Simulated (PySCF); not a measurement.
## Removing an electron from `CO[SiH2]N[SiH2]C#N`

Compound: C2H8N2OSi2.
Cartesian coordinates in Å at the PBE0-D3(BJ)/def2-SVP level; atoms count from 1:
```xyz
15
C2H8N2OSi2 angstrom
C     -2.8669    0.2168   -0.2737
O     -1.4676    0.2583   -0.2969
Si    -0.4540   -0.5233    0.7539
N      1.1234   -0.0653    0.1917
Si     2.7126   -0.4902    0.7098
C      3.8819    0.4189   -0.4192
N      4.6002    0.9887   -1.1290
H     -3.2542   -0.8153   -0.3549
H     -3.2785    0.6671    0.6479
H     -3.2503    0.7896   -1.1311
H     -0.6508   -2.0059    0.6976
H     -0.6927   -0.0851    2.1650
H      1.0737    0.5725   -0.6010
H      3.0203   -1.9423    0.5774
H      3.0293   -0.0595    2.1007
```

Level: B3LYP/def2-SVPD (PySCF). Frontier orbitals with their largest atomic shares (Löwdin; up to four atoms above 4 %):

| orbital | ε (eV) | main atoms |
| --- | --- | --- |
| HOMO−3 | -9.49 | N7 37 %, C6 30 %, Si5 11 %, H15 6 % |
| HOMO−2 | -9.03 | O2 52 %, C1 17 %, H10 9 %, Si3 8 % |
| HOMO−1 | -8.29 | O2 53 %, C1 12 %, Si3 8 %, H9 6 % |
| HOMO | -7.78 | ? |
| LUMO | -1.08 | Si5 24 %, N7 19 %, C6 19 %, N4 7 % |
| LUMO+1 | -0.60 | N7 33 %, C6 32 %, Si5 21 %, H15 5 % |
| LUMO+2 | -0.42 | Si3 23 %, Si5 17 %, C6 9 %, N4 8 % |

Task: What vertical ionisation energy does ΔSCF give, and how far is −ε(HOMO) from it?

Result: ΔSCF: 9.83 eV (948 kJ/mol; threshold wavelength 126 nm); ⟨S²⟩ of the doublet left behind is 0.757, against 0.75 for a pure doublet. −ε(HOMO) is 7.78 eV, 2.05 eV below it. For the exact functional −ε(HOMO) would equal the first vertical ionisation energy; B3LYP (global hybrid, 20 % exact exchange) falls short of its own ΔSCF value by 21 %.

Task: On which atoms does the HOMO lie?

Result: N4 (nitrogen bridging silicon atoms) 51 %, Si3 (oxygen-bound silicon) 12 %, Si5 (SiH2 silicon) 10 %, H12 (Si–H hydrogen) 6 %. The HOMO−1 lies 0.51 eV lower.

Task: What kinetic energy would electrons from this vertical process carry with Lyman-α light (10.199 eV)?

Result: 10.20 − 9.83 = 0.37 eV.

Task: What total energies stand behind the ΔSCF value?

Result: E(N) = -844.48502 Eh and E(N − 1) = -844.12376 Eh at the same geometry, 0.36126 Eh apart.

Task: How many of the 10 lowest singlet excitations (vertical TDDFT, same level) lie below the ionisation energy?

Result: All 10; they run from 5.68 to 7.24 eV.

Task: With α = 91.4 au, estimate the like-pair dispersion coefficient by London's formula C6 = (3/4)α²I.

Result: I = 0.3613 Eh, so C6 ≈ 2270 au, a rough estimate.

Geometry: PBE0-D3(BJ)/def2-SVP, one conformer, isolated molecule.

These values come from a run that also computed excited states and ΔSCF ions. Time: 2.4 min of wall time. Hardware: one thread of an x86-64 server, on a shared host.
